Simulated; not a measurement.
The numbers below are computed, except where a source is named.
Species: S V. Configuration: [He] 2s1.5 2p6 3s2 3p0.5 (fractional occupations, a model configuration). Level of theory: scalar-relativistic Kohn-Sham, RPBE, spin-polarised, spherical densities, finite nucleus; open shells are filled with parallel spins first; Fermi nuclear charge, rms radius 3.2611 fm (a radial shooting solver on a logarithmic mesh with Libxc functionals).

Unscreened Slater integrals over Kohn-Sham orbitals (hartree). They are taken over the spin-up orbitals. Empty in this configuration: 3d.

integral,value
"F0(3p,3p)",0.58961
"F2(3p,3p)",0.30308
"F0(3p,3s)",0.60796
"G1(3p,3s)",0.40918
"F0(3p,2p)",0.79232
"F2(3p,2p)",0.15558
"G0(3p,2p)",0.064102
"G2(3p,2p)",0.065107
"F0(3p,2s)",0.78082
"G1(3p,2s)",0.049627
"F0(3p,3d)",0.56013
"F2(3p,3d)",0.28180
"G1(3p,3d)",0.34948
"G3(3p,3d)",0.21731
"F0(3s,3s)",0.62856
"F0(3s,2p)",0.82756
"G1(3s,2p)",0.069333
"F0(3s,2s)",0.81884
"G0(3s,2s)",0.055226
"F0(3s,3d)",0.57689
"G2(3s,3d)",0.27350
"F0(2p,2p)",2.1178
"F2(2p,2p)",0.98433
"F0(2p,2s)",1.9992
"G1(2p,2s)",1.1838
"F0(2p,3d)",0.70996
"F2(2p,3d)",0.12603
"G1(2p,3d)",0.084962
"G3(2p,3d)",0.047911
"F0(2s,2s)",1.9208
"F0(2s,3d)",0.70882
"G2(2s,3d)",0.070487
"F0(3d,3d)",0.53699
"F2(3d,3d)",0.26981
"F4(3d,3d)",0.17284

Derived for the open shells (J is the average intra-shell exchange parameter used in DFT+U). 3p: J = F2/5 = 0.06062 hartree.

Timing: the calculation behind this took 0.12 s of wall time on one thread (processor not recorded).
